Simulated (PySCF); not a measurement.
Zero-point energy (kcal/mol) of eight compounds of closed-shell metals: PBE-D3(BJ) beside PBE0-D3(BJ), computed with PySCF for isolated molecules in the bases named; differences from unrounded values. The eight are the first of their class met in an unordered collection, after screening for sound electronic states; none was chosen by its value. Each level has its own optimised geometry.

```json
[
 {"molecule": "C2H8AlP, SMILES [CH3][Al]([CH3])[PH2]", "basis": "def2-SVP", "PBE0-D3(BJ)": "55.17"},
 {"molecule": "Ga(OH)3(OH2) (GaH5O4), SMILES O.[OH][Ga]([OH])[OH] (of its parts, which are bonded in the computed structure), neutral, multiplicity 1", "basis": "def2-SVP", "PBE0-D3(BJ)": "41.53"},
 {"molecule": "CH5NOZn, SMILES C[O][Zn][NH2]", "basis": "def2-SVP", "PBE0-D3(BJ)": "41.36"},
 {"molecule": "CH3AlCl2O, SMILES [Al]([Cl])([Cl])[O]C", "basis": "def2-SVP", "PBE0-D3(BJ)": "28.64"},
 {"molecule": "GaFClBr, SMILES [F][Ga]([Cl])[Br]", "basis": "def2-SVP", "PBE0-D3(BJ)": "2.75"},
 {"molecule": "H₄O₂SiZn, SMILES [Zn]([O][SiH3])[OH]", "basis": "def2-SVP", "PBE0-D3(BJ)": "26.28"},
 {"molecule": "Mg(iPr)(OH) (C3H8MgO), SMILES [Mg]([OH])[CH](C)C", "basis": "def2-SVP", "PBE0-D3(BJ)": "65.42"},
 {"molecule": "Al(Cl)2(SMe) (CH3AlCl2S), SMILES C[S][Al]([Cl])[Cl]", "basis": "def2-SVP", "PBE0-D3(BJ)": "26.84"}
]
```

**Question.** Estimate the PBE-D3(BJ) values and say how PBE-D3(BJ) differs from PBE0-D3(BJ) over the set. (The exact figures need the calculation; the answer reports its results.)

**Answer.** 
| molecule | PBE-D3(BJ) | difference |
|---|---|---|
| C2H8AlP, SMILES [CH3][Al]([CH3])[PH2] | 53.46 | -1.71 |
| Ga(OH)3(OH2) (GaH5O4), SMILES O.[OH][Ga]([OH])[OH] (of its parts, which are bonded in the computed structure), neutral, multiplicity 1 | 39.96 | -1.57 |
| CH5NOZn, SMILES C[O][Zn][NH2] | 40.01 | -1.34 |
| CH3AlCl2O, SMILES [Al]([Cl])([Cl])[O]C | 27.65 | -0.99 |
| GaFClBr, SMILES [F][Ga]([Cl])[Br] | 2.62 | -0.13 |
| H₄O₂SiZn, SMILES [Zn]([O][SiH3])[OH] | 25.41 | -0.87 |
| Mg(iPr)(OH) (C3H8MgO), SMILES [Mg]([OH])[CH](C)C | 63.17 | -2.25 |
| Al(Cl)2(SMe) (CH3AlCl2S), SMILES C[S][Al]([Cl])[Cl] | 25.97 | -0.87 |
PBE-D3(BJ) lies below PBE0-D3(BJ) in 8 and above it in 0 of the eight; the mean signed difference is -1.22 and the largest -2.25 kcal/mol.
